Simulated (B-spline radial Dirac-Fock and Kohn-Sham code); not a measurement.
The F-like isoelectronic sequence (9 electrons), Z = 78 to 90

Method: Dirac-Fock ΔSCF + Breit + QED. Computed with an atomic code on a B-spline grid. Binding energies in eV, tabulated ground configurations ([He] 2s2 2p5 throughout). No correlation.

```csv
ion,1s,2s,outermost level,NIST ionisation energy
Pt⁶⁹⁺,85290.6,20161.6,18503.9 (2p),17890 ± 50
Au⁷⁰⁺,87787.5,20789.4,19048.8 (2p),18400 ± 60
Hg⁷¹⁺,90331.9,21430.4,19603.0 (2p),18910 ± 60
Tl⁷²⁺,92925.1,22084.9,20166.6 (2p),19440 ± 70
Pb⁷³⁺,95567.6,22753.2,20739.8 (2p),19970 ± 90
Bi⁷⁴⁺,98260.6,23435.6,21322.7 (2p),20500 ± 90
Po⁷⁵⁺,101004.4,24132.3,21915.3 (2p),21050 ± 100
At⁷⁶⁺,103802.1,24844.0,22517.8 (2p),21600 ± 110
Rn⁷⁷⁺,?,?,?,?
Fr⁷⁸⁺,109553.5,26312.1,23753.1 (2p),22730 ± 120
Ra⁷⁹⁺,112513.3,27069.9,24386.1 (2p),23300 ± 140
Ac⁸⁰⁺,115532.6,27844.3,25029.6 (2p),23890 ± 150
Th⁸¹⁺,118603.9,28634.3,25683.7 (2p),24480 ± 160
```

Question: Fill in the row of Rn⁷⁷⁺.

Answer: 1s 106648.7, 2s 25570.0, outermost 23130.4 (2p), NIST 22160 ± 120 eV.

NIST's values are for the lowest levels; a dash marks a value that is missing or belongs to another shell. Their kind here: theoretical. Where a p, d or f shell is open in either ion the computed value averages over both j values and all terms, while the table refers to the lowest levels; that difference holds spin-orbit splitting (largest in heavy or highly charged ions), term energies where several electrons share open shells, and correlation, and it can reach 10 % or more.
